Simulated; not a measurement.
All-electron atom: Al I in [He] 2s2 2p5 3s2 3p2 (not the ground configuration). Calculated with a radial shooting solver on a logarithmic mesh with Libxc functionals: scalar-relativistic Kohn-Sham, TASK exchange with Perdew-Wang LDA correlation, spin-polarised, spherical densities, finite nucleus; open shells are filled with parallel spins first; meta-GGA in the generalised Kohn-Sham scheme; Fermi nuclear charge, rms radius 3.061 fm.

Local quantities along the radius. ELF = 1/(1 + alpha^2) is the electron localisation function; alpha = (tau - tau_W)/tau_unif compares the Pauli kinetic energy density with that of the uniform gas (summed over spins); r v_xc is r times the local exchange-correlation potential of spin up (hartree bohr, multiplicative part alone). tau is taken from the large components.

r (bohr)	ELF	alpha	r v_xc
0.008148	1.000	0.008305	-0.2230
0.01044	1.000	0.008970	-0.2480
0.01327	1.000	0.009889	-0.2774
0.01701	1.000	0.01127	-0.3134
0.0218	1.000	0.01336	-0.3547
0.02793	1.000	0.01665	-0.3993
0.03579	1.000	0.02211	-0.4428
0.04587	0.999	0.03189	-0.4758
0.05877	0.997	0.05108	-0.4857
0.07532	0.991	0.09322	-0.4871
0.09652	0.962	0.1976	-0.6309
0.1227	0.824	0.4626	-0.8547
0.1572	0.435	1.139	-0.5458
0.2015	0.194	2.037	-0.5699
0.2582	0.264	1.670	-0.7849
0.3309	0.586	0.8406	-0.9158
0.424	0.807	0.4891	-0.9870
0.5433	0.862	0.4000	-1.066
0.6963	0.812	0.4805	-1.189
0.8922	0.488	1.024	-0.8494
1.134	0.077	3.474	-0.2898
1.453	0.166	2.244	-0.9002
1.863	0.767	0.5505	-1.002
2.387	0.886	0.3584	-1.101
3.059	0.842	0.4325	-1.210
3.919	0.672	0.6984	-1.146
5.023	0.296	1.544	0.2832
6.436	0.039	4.987	0.2449
8.248	0.003	19.91	-0.1360

On this mesh the ELF has minima near r = 0.20, 1.3 bohr, which separate the shells, and maxima near 0.54 (0.86), 2.4 (0.89).

The run behind this took 0.86 s of wall time on one thread of Arm Neoverse V2. The host was shared with other jobs.
